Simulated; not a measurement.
Input (CCSDT/def2-SVP):

Input:
```yaml
crystal:
  periodic: [false, false, false]
  atoms:
    - {symbol: Zr, position_ang: [-0.00000000, -0.00000000, -0.35013078]}
    - {symbol: F, position_ang: [0.00000000, 0.00000000, 1.55613679]}
basis:
  gaussian:
    orbitals: def2-SVP
magnetization: {spin_polarized: true, initial_magnetization: 3}
correlation: {method: ccsdt, electrons: outside_noble_gas}
```

Output:

```
Functional definition: HF
integrals: 0.03 GiB planned
781 factors; integrals over basis functions are off by at most 1.7e-7 eV
mean field: 0.12 GiB planned
mean field evaluation 1: about -3967.5439 eV, gradient 1.9e1 eV
mean field evaluation 2: about -3967.6008 eV, gradient 1.9e1 eV
mean field evaluation 4: about -3969.5585 eV, gradient 3.0e0 eV
mean field evaluation 8: about -3969.7274 eV, gradient 1.6e-1 eV
mean field evaluation 16: about -3969.7281 eV, gradient 1.8e-6 eV
mean field evaluation 32: about -3968.8141 eV, gradient 1.4e1 eV
mean field evaluation 64: about -3969.7281 eV, gradient 3.7e-6 eV
mean field evaluation 96: about -3969.1300 eV, gradient 1.3e-2 eV
mean field evaluation 128: about -3969.6037 eV, gradient 7.1e-2 eV
mean field evaluation 160: about -3969.8317 eV, gradient 3.2e-1 eV
mean field evaluation 192: about -3967.1123 eV, gradient 1.0e1 eV
mean field evaluation 224: about -3969.5496 eV, gradient 2.7e-1 eV
mean field evaluation 256: about -3969.4670 eV, gradient 1.8e0 eV
mean field evaluation 288: about -3964.8460 eV, gradient 1.5e1 eV
mean field evaluation 320: about -3969.8336 eV, gradient 5.5e-2 eV
mean field evaluation 352: about -3969.5439 eV, gradient 9.0e-4 eV
mean field evaluation 384: about -3969.6398 eV, gradient 4.0e-1 eV
mean field evaluation 416: about -3969.5438 eV, gradient 1.1e-1 eV
mean field evaluation 448: about -3969.1300 eV, gradient 2.2e-3 eV
mean field evaluation 480: about -3969.1301 eV, gradient 1.0e-2 eV
mean field evaluation 512: about -3967.6113 eV, gradient 4.1e-1 eV
mean field evaluation 544: about -3967.6756 eV, gradient 2.4e-3 eV
mean field evaluation 576: about -3965.8001 eV, gradient 7.5e0 eV
mean field evaluation 608: about -3967.5971 eV, gradient 1.8e-3 eV
mean field evaluation 640: about -3967.8460 eV, gradient 6.7e-1 eV
mean field evaluation 672: about -3966.9475 eV, gradient 2.6e0 eV
mean field evaluation 704: about -3967.5064 eV, gradient 1.3e0 eV
mean field evaluation 736: about -3966.3498 eV, gradient 2.7e-4 eV
mean field evaluation 768: about -3969.6024 eV, gradient 1.2e-1 eV
mean field evaluation 800: about -3968.6064 eV, gradient 1.5e1 eV
mean field evaluation 832: about -3969.5439 eV, gradient 2.5e-3 eV
mean field evaluation 864: about -3969.1300 eV, gradient 6.5e-3 eV
mean field evaluation 896: about -3968.6221 eV, gradient 2.2e0 eV
mean field evaluation 928: about -3967.8924 eV, gradient 5.1e-2 eV
mean field evaluation 960: about -3967.8929 eV, gradient 5.6e-3 eV
mean field evaluation 992: about -3968.0012 eV, gradient 1.8e0 eV
mean field evaluation 1024: about -3967.5968 eV, gradient 8.8e-2 eV
mean field evaluation 1056: about -3967.3282 eV, gradient 2.4e0 eV
mean field evaluation 1088: about -3967.3145 eV, gradient 9.0e-1 eV
mean field evaluation 1120: about -3967.1532 eV, gradient 8.7e-1 eV
mean field evaluation 1152: about -3967.5406 eV, gradient 1.0e1 eV
mean field evaluation 1184: about -3966.0281 eV, gradient 5.6e0 eV
mean field evaluation 1216: about -3969.6041 eV, gradient 2.1e-3 eV
mean field evaluation 1248: about -3968.6212 eV, gradient 1.5e-2 eV
mean field evaluation 1280: about -3967.1654 eV, gradient 4.8e0 eV
mean field evaluation 1312: about -3967.0772 eV, gradient 3.1e0 eV
mean field evaluation 1344: about -3967.6756 eV, gradient 2.7e-3 eV
mean field evaluation 1376: about -3966.1902 eV, gradient 1.3e1 eV
mean field evaluation 1408: about -3964.9309 eV, gradient 1.0e1 eV
mean field evaluation 1440: about -3969.6041 eV, gradient 1.4e-5 eV
mean field -3969.83388666 eV, -145.8887044847 hartree, gradient 4.9e-6 eV, S^2 3.755049; 33 other end points of the search recorded, 0 dependent functions left out
determinant -3969.83388666 eV, -145.8887044847 hartree, with singles and doubles -3976.15164527 eV, -146.1208778314 hartree
determinant -3969.72810631 eV, -145.8848171286 hartree, with singles and doubles -3976.16812062 eV, -146.1214832893 hartree
determinant -3969.60409618 eV, -145.8802598403 hartree, with singles and doubles -3975.87365894 eV, -146.1106620220 hartree
determinant -3969.54393308 eV, -145.8780488873 hartree, with singles and doubles -3975.85782406 eV, -146.1100801010 hartree
determinant -3969.13001880 eV, -145.8628378181 hartree, with singles and doubles -3975.35240719 eV, -146.0915063738 hartree
determinant -3968.62125243 eV, -145.8441409987 hartree, with singles and doubles -3974.97630206 eV, -146.0776847651 hartree
determinant -3967.89289347 eV, -145.8173743005 hartree, with singles and doubles -3974.31269455 eV, -146.0532976387 hartree
determinant -3967.67562127 eV, -145.8093896946 hartree, with singles and doubles -3974.05018640 eV, -146.0436506424 hartree
determinant -3967.59714158 eV, -145.8065056190 hartree, with singles and doubles -3973.96197143 eV, -146.0404088019 hartree
determinant -3967.55306468 eV, -145.8048858228 hartree, with singles and doubles -3973.87327869 eV, -146.0371494038 hartree
determinant -3967.00230468 eV, -145.7846457664 hartree, with singles and doubles -3973.37141443 eV, -146.0187062323 hartree
determinant -3966.88208624 eV, -145.7802278200 hartree, with singles and doubles -3973.31003829 eV, -146.0164507008 hartree
determinant -3966.65294850 eV, -145.7718071636 hartree, with singles and doubles -3972.92535924 eV, -146.0023140066 hartree
determinant -3966.34976621 eV, -145.7606654199 hartree, with singles and doubles -3972.60510231 eV, -145.9905447814 hartree
determinant -3969.83388666 eV, -145.8887044847 hartree, with singles and doubles -3976.17236605 eV, -146.1216393060 hartree
determinant -3969.72810631 eV, -145.8848171286 hartree, with singles and doubles -3976.18915698 eV, -146.1222563613 hartree
determinant -3969.60409618 eV, -145.8802598403 hartree, with singles and doubles -3975.88959749 eV, -146.1112477529 hartree
determinant -3969.54393308 eV, -145.8780488873 hartree, with singles and doubles -3975.88079725 eV, -146.1109243502 hartree
5 core orbitals not correlated
reference -3969.72810631 eV, -145.8848171286 hartree; 7, 4 occupied and 33, 36 virtual orbitals, 781 factors
second order -6.29238850 eV of doubles, -0.00000000 eV of singles
coupled cluster: 0.22 GiB planned
cycle   1  -6.15868064 eV  change    1.3e-1 eV  update   1.0e-1
cycle   2  -6.41245599 eV  change   -2.5e-1 eV  update   7.5e-2
cycle   3  -6.56926509 eV  change   -1.6e-1 eV  update   2.9e-2
cycle   4  -6.60358459 eV  change   -3.4e-2 eV  update   1.9e-2
cycle   5  -6.59346537 eV  change    1.0e-2 eV  update   1.2e-2
cycle   6  -6.59672696 eV  change   -3.3e-3 eV  update   9.7e-3
cycle   7  -6.61757640 eV  change   -2.1e-2 eV  update   8.1e-3
cycle   8  -6.62403987 eV  change   -6.5e-3 eV  update   5.7e-3
cycle   9  -6.62433212 eV  change   -2.9e-4 eV  update   4.1e-3
cycle  10  -6.63049362 eV  change   -6.2e-3 eV  update   2.5e-3
cycle  11  -6.63090689 eV  change   -4.1e-4 eV  update   1.4e-3
cycle  12  -6.63047691 eV  change    4.3e-4 eV  update   9.6e-4
cycle  13  -6.63077405 eV  change   -3.0e-4 eV  update   3.2e-4
cycle  14  -6.63101362 eV  change   -2.4e-4 eV  update   2.2e-4
cycle  15  -6.63093693 eV  change    7.7e-5 eV  update   1.1e-4
cycle  16  -6.63092634 eV  change    1.1e-5 eV  update   6.5e-5
cycle  17  -6.63092036 eV  change    6.0e-6 eV  update   4.6e-5
cycle  18  -6.63090744 eV  change    1.3e-5 eV  update   2.5e-5
cycle  19  -6.63089757 eV  change    9.9e-6 eV  update   1.7e-5
cycle  20  -6.63089723 eV  change    3.4e-7 eV  update   1.2e-5
cycle  21  -6.63089797 eV  change   -7.4e-7 eV  update   9.0e-6
cycle  22  -6.63089342 eV  change    4.6e-6 eV  update   7.1e-6
cycle  23  -6.63089154 eV  change    1.9e-6 eV  update   4.8e-6
cycle  24  -6.63088852 eV  change    3.0e-6 eV  update   3.5e-6
cycle  25  -6.63088566 eV  change    2.9e-6 eV  update   2.6e-6
cycle  26  -6.63088303 eV  change    2.6e-6 eV  update   2.1e-6
cycle  27  -6.63088094 eV  change    2.1e-6 eV  update   1.7e-6
cycle  28  -6.63088015 eV  change    7.9e-7 eV  update   1.0e-6
cycle  29  -6.63087947 eV  change    6.8e-7 eV  update   6.7e-7
Total energy: -3976.35898578 eV, -146.1284974545 hartree
```

The spin state (a quartet) was set by rule; other spins were not relaxed. The unrestricted Hartree–Fock reference (−3969.7281 eV) is a saddle point with respect to orbital rotations. It lies above the stable solution (−3969.8339 eV) but gives the lowest CCSD energy of the determinants tried.
